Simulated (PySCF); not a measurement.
Property card for `CCOC(=O)C1=CC=CC=C1`

C9H10O2.
Structure used (GFN2-xTB), in Å, numbered top down from 1:
```xyz
21
C9H10O2 angstrom
C      3.4762    0.2756   -0.3757
C      2.7170    0.3997    0.9381
O      1.3162    0.5490    0.7155
C      0.6151   -0.5724    0.4953
O      1.0996   -1.6783    0.5159
C     -0.8170   -0.2965    0.2236
C     -1.6434   -1.3664   -0.1119
C     -2.9791   -1.1495   -0.3909
C     -3.4980    0.1344   -0.3333
C     -2.6798    1.2011    0.0044
C     -1.3419    0.9918    0.2821
H      3.1741   -0.6313   -0.8937
H      4.5432    0.2293   -0.1779
H      3.2672    1.1318   -1.0127
H      3.0152    1.2987    1.4819
H      2.8876   -0.4863    1.5587
H     -1.2156   -2.3569   -0.1511
H     -3.6176   -1.9794   -0.6549
H     -4.5417    0.3049   -0.5537
H     -3.0872    2.2003    0.0499
H     -0.6991    1.8173    0.5448
```

Structural features include: ester and benzene ring.

**GFN2-xTB geometry**

* Point group of the GFN2-xTB geometry: C1
* Rotational constants A, B, C of the GFN2-xTB geometry: 2.973, 0.617, 0.539 GHz

From PBE0/pcSseg-1 ground state and GIAO shieldings, non-relativistic (PySCF):

* Dipole moment: 1.89 D
* HOMO energy: -7.60 eV
* LUMO energy: -1.34 eV
* HOMO–LUMO gap: 6.26 eV
* Lowest Hirshfeld atomic charge: -0.25 e on O5
* Highest Hirshfeld atomic charge: +0.21 e on C4
* 13C chemical shifts (computed TMS as zero) by class: 172.3 (C4), 138.8 (C9), 136.8 (C7/C11), 135.3 (C6), 133.5 (C8/C10), 63.2 (C2), 16.7 (C1) ppm
* 1H chemical shifts (computed TMS as zero) by class: 8.58 (H17/H21), 7.82 (H19), 7.75 (H18/H20), 4.70 (H15/H16), 1.41 (H12/H13/H14) ppm
* Isotropic shieldings of nuclei other than C and H, by class: -71 (O5), 131 (O3) ppm
* Mayer bond orders between heavy atoms: C1–C2 1.07, C2–O3 0.84, O3–C4 1.09, C4–O5 1.91, C4–C6 0.98, C6–C7 1.42, C7–C8 1.43, C8–C9 1.42, C9–C10 1.43, C10–C11 1.43, C11–C6 1.37

Monoisotopic mass from the formula: 150.0681 u.

In atomic units the dipole is 0.74 e·bohr (1 au = 2.5417 D). With B = h/(8π²I), that is 505.379 GHz u Å² over I, the principal moments of inertia are 170.0, 819.5 and 937.4 u Å² (most abundant isotopes); the inertial defect Ic − Ia − Ib is -52.1 u Å² (zero for a rigid planar frame, negative otherwise). The rotational constants make it an asymmetric top with κ = (2B − A − C)/(A − C) = -0.94, nearer the prolate limit (−1). A dipole of 1.89 D is allowed in C1, and pure rotational transitions are dipole-allowed.

Isolated species at its GFN2-xTB geometry (one conformer only). NMR classes are plain means over equivalent atoms (diastereotopic ones count apart unless rotation or inversion swaps them), as if these changed places fast; in this geometry the members of some classes differ.

The PBE0/pcSseg-1 NMR shielding run behind this (21 atoms in its input) took 48 s (wall time) on one thread (processor not recorded).
